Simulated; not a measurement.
Values are calculated unless marked as measured or tabulated.
Problem. Valence configurations of Am III (all share [Rn]). Code: a radial shooting solver on a logarithmic mesh with Libxc functionals. Model: scalar-relativistic Kohn-Sham, LDA (Slater exchange, Perdew-Wang correlation), spin-unpolarised, spherical densities, point nucleus. Order these by energy: 5f6 7p1; 5f4 7s2 7p1; 5f5 7p2; 5f4.5 6d2 7p0.5; 5f6 7s1; 5f7; 5f6 6d1; 5f5 6d2; 5f5 7s2; 5f6.5 6d0.5.

Solution. From the lowest, in eV above it: 5f7 0.000; 5f6.5 6d0.5 1.748; 5f6 7s1 2.995; 5f6 6d1 4.058; 5f6 7p1 8.601; 5f5 7s2 9.771; 5f5 6d2 10.535; 5f4.5 6d2 7p0.5 17.568; 5f5 7p2 22.243; 5f4 7s2 7p1 27.694. NIST lists [Rn] 5f7 as the ground configuration; this level of theory agrees among the configurations tried. The energies are those of spherical spin-averaged densities, not of single terms.

Timing: 10 timed runs behind this took 0.21 to 0.23 s of wall time each (median 0.22 s), on one thread (processor not recorded).
